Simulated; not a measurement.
Coupled-cluster diagnostics for Cu(CNMe)(SH) (C2H4CuNS).

Geometry of the singlet (r2SCAN-D4/def2-SVP):

Cartesian coordinates in Å:
```
Cu 1.411 -0.069 -1.587
C 0.308 0.021 -0.169
N -0.417 0.078 0.755
C -1.281 0.148 1.864
H -0.725 0.484 2.752
H -1.714 -0.843 2.069
H -2.096 0.860 1.664
S 2.755 -0.165 -3.250
H 1.759 -0.514 -4.100
```

Correlated methods freeze 17 core orbitals.

Question: Estimate the CCSD(T) correlation energy, the shares of MP2 and (T), T1 and the reference's ⟨S²⟩ for: charge 0, singlet, own geometry in def2-TZVP; and the rough time on 4 threads of Arm Neoverse V1 on a shared host.

Answer: 
| state | basis | correlation (eV) | MP2 share (%) | (T) share (%) | T1 | ⟨S²⟩ (pure) | wall time |
| --- | --- | --- | --- | --- | --- | --- | --- |
| charge 0, singlet, own geometry | def2-TZVP | -31.733 | 98.7 | 4.7 | 0.025 | 0.00 (0.00) | 82 s |
Customary marks for T1 are 0.02 (closed shells), 0.045 (open shells) and about 0.05 (3d metals). T1 exceeds 0.02 in 1 of 1 rows and 0.045 in 0; the higher it lies, the less the single-reference result can be trusted.
